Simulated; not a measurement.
**Nudged elastic band run: InH4C16Cl3**

The input (input.yaml):

```yaml
crystal:
  lattice:
    - [5.048742, 0.0, 0.0]
    - [2.524371, 4.372339, 0.0]
    - [0.0, 0.0, 17.486426]
  atoms:
    - { symbol: H, position: [0.1666667, 0.1666667, 0.0571872] }
    - { symbol: H, position: [0.6666667, 0.1666667, 0.0571872] }
    - { symbol: H, position: [0.1666667, 0.6666667, 0.0571872] }
    - { symbol: H, position: [0.6666667, 0.6666667, 0.0571872] }
    - { symbol: C, position: [0.1666667, 0.1666667, 0.1200932] }
    - { symbol: C, position: [0.6666667, 0.1666667, 0.1200932] }
    - { symbol: C, position: [0.1666667, 0.6666667, 0.1200932] }
    - { symbol: C, position: [0.6666667, 0.6666667, 0.1200932] }
    - { symbol: C, position: [-0.1666667, 0.3333333, 0.1495609] }
    - { symbol: C, position: [0.3333333, 0.3333333, 0.1495609] }
    - { symbol: C, position: [-0.1666667, 0.8333333, 0.1495609] }
    - { symbol: C, position: [0.3333333, 0.8333333, 0.1495609] }
    - { symbol: C, position: [-0.16648282, 0.33346714, 0.23875101] }
    - { symbol: C, position: [0.33571572, 0.33942623, 0.23958769] }
    - { symbol: C, position: [-0.16048913, 0.83561782, 0.23957056] }
    - { symbol: C, position: [0.33653761, 0.83642824, 0.24672765] }
    - { symbol: C, position: [0.00416387, 0.00335828, 0.26072941] }
    - { symbol: C, position: [0.51020492, 0.01005059, 0.26916101] }
    - { symbol: C, position: [-0.00100185, 0.49891599, 0.26748869] }
    - { symbol: C, position: [0.50344877, 0.50406544, 0.26074974] }
    - { symbol: Cl, position: [0.57346693, 0.07293401, 0.37059926] }
    - { symbol: Cl, position: [-0.04069736, 0.45798926, 0.36998322] }
    - { symbol: Cl, position: [0.02661935, 1.1175189, 0.62690833] }
    - { symbol: In, position: [-0.30661743, 0.78630337, 0.58141002] }
basis:
  ecutwfc: 420.0
kpoints:
  mp_grid: { grid: [3, 3, 1] }
hamiltonian:
  xc: pbe
  pseudopotentials: { kind: paw, paw: { folder: soft_1 } }
scf:
  occupations: { method: gaussian, width: 0.02 }
  lower_state_search: "off"
neb:
  images: 5
  f_tol: 0.05
  initial_path: idpp
  max_iterations: 80
  constraints: [{ sites: [0, 1, 2, 3, 4, 5, 6, 7, 8, 9, 10, 11] }]
  final_atoms:
    - { symbol: H, position: [0.16666668, 0.16666667, 0.05718721] }
    - { symbol: H, position: [0.66666673, 0.16666667, 0.05718721] }
    - { symbol: H, position: [0.16666669, 0.6666667, 0.05718721] }
    - { symbol: H, position: [0.66666673, 0.6666667, 0.05718721] }
    - { symbol: C, position: [0.16666668, 0.16666667, 0.12009315] }
    - { symbol: C, position: [0.66666673, 0.16666667, 0.12009315] }
    - { symbol: C, position: [0.16666669, 0.6666667, 0.12009315] }
    - { symbol: C, position: [0.66666673, 0.6666667, 0.12009315] }
    - { symbol: C, position: [-0.16666667, 0.33333335, 0.14956087] }
    - { symbol: C, position: [0.33333337, 0.33333335, 0.14956087] }
    - { symbol: C, position: [-0.16666666, 0.83333337, 0.14956087] }
    - { symbol: C, position: [0.33333338, 0.83333337, 0.14956087] }
    - { symbol: C, position: [-0.16068004, 0.32472363, 0.23957882] }
    - { symbol: C, position: [0.3354298, 0.32487773, 0.23955281] }
    - { symbol: C, position: [-0.16655166, 0.83289115, 0.2387233] }
    - { symbol: C, position: [0.33628438, 0.82696716, 0.24676555] }
    - { symbol: C, position: [0.00399674, -0.00757787, 0.26079356] }
    - { symbol: C, position: [0.50325641, -0.00758289, 0.26064119] }
    - { symbol: C, position: [-0.00137878, 0.50201891, 0.26761073] }
    - { symbol: C, position: [0.50999989, 0.47960827, 0.26920142] }
    - { symbol: Cl, position: [0.52864701, -0.05288699, 0.56306783] }
    - { symbol: Cl, position: [-0.04388898, 0.58283502, 0.36973571] }
    - { symbol: Cl, position: [0.5706049, 0.35268715, 0.37050389] }
    - { symbol: In, position: [-0.13946198, 1.28015258, 0.58069856] }
  order_check: true
```

Run as:

```bash
$ dft run input.yaml --threads 2 --pin off --max-ram 5120MiB --backend cpu --events-out ev --progress --plain --runs-dir out
```

Output, in part (warnings, iteration lines):

```
NEB end point (image 0): max|allowed force component| = 2.349e-2 eV/Å (the criterion of neb.relax_end_points is 1.000e-2)
NEB end point (image 6): max|allowed force component| = 2.873e-2 eV/Å (the criterion of neb.relax_end_points is 1.000e-2)
NEB iter   1: max|band force component| = 1.950e0 eV/Å  barrier→ = 3.4085 eV  barrier← = 3.3197 eV  Δτ_max = 0.2000 Å  (154 SCF iters)
NEB iter   2: max|band force component| = 1.801e0 eV/Å  barrier→ = 2.4289 eV  barrier← = 2.3401 eV  Δτ_max = 0.2000 Å  (85 SCF iters)
NEB iter   3: max|band force component| = 1.143e0 eV/Å  barrier→ = 1.9119 eV  barrier← = 1.8231 eV  Δτ_max = 0.2000 Å  (90 SCF iters)
NEB iter   4: max|band force component| = 1.157e0 eV/Å  barrier→ = 1.6666 eV  barrier← = 1.5778 eV  Δτ_max = 0.1046 Å  (88 SCF iters)
NEB iter   5: max|band force component| = 7.738e-1 eV/Å  barrier→ = 1.5126 eV  barrier← = 1.4238 eV  Δτ_max = 0.1073 Å  (76 SCF iters)
NEB iter   6: max|band force component| = 5.906e-1 eV/Å  barrier→ = 1.3615 eV  barrier← = 1.2726 eV  Δτ_max = 0.1091 Å  (70 SCF iters)
NEB iter   7: max|band force component| = 7.153e-1 eV/Å  barrier→ = 1.2322 eV  barrier← = 1.1434 eV  Δτ_max = 0.2000 Å  (72 SCF iters)
NEB iter   8: max|band force component| = 9.611e-1 eV/Å  barrier→ = 1.0005 eV  barrier← = 0.9117 eV  Δτ_max = 0.2000 Å  (82 SCF iters)
[... lines left out ...]
NEB iter  69: max|band force component| = 4.560e-1 eV/Å  barrier→ = 0.0906 eV  barrier← = 0.0018 eV  CI = image 1  Δτ_max = 0.2000 Å  (63 SCF iters)
```

The run was cut off at its time limit. The band force fell under the threshold earlier too, but the program's further tests of the path sent the band on. The band didn't meet its force threshold, so its energies are provisional: the largest band force was still 0.46 eV/Å, and over the last iterations the top stayed at 0.09 eV. Neighbouring images lie up to 4.7 Å apart, so the band is torn or far too coarse. Inner images lie below an end point, which means an intermediate or an end that isn't the lowest structure nearby. Limits of this set-up: coarse k mesh, thin slab, slab without dipole correction.

Final band (atoms are numbered from 1 in the order of the input):

| image | path coordinate (Å) | energy (eV) | C18–Cl21 (Å) | C20–Cl23 (Å) |
| --- | --- | --- | --- | --- |
| 0 | 0.00 | 0.000 | 1.86 | 6.83 |
| 1 | 2.58 | 0.091 | 1.85 | 6.26 |
| 2 | 7.28 | -0.345 | 5.95 | 8.21 |
| 3 | 11.98 | -0.480 | 7.90 | 7.18 |
| 4 | 16.68 | -0.328 | 8.81 | 6.67 |
| 5 | 21.28 | -0.164 | 7.97 | 4.95 |
| 6 | 25.89 | 0.089 | 5.29 | 1.86 |

The run took 61 min on 2 threads of Arm Neoverse V2, on a shared host, peak memory 1.4 GiB.
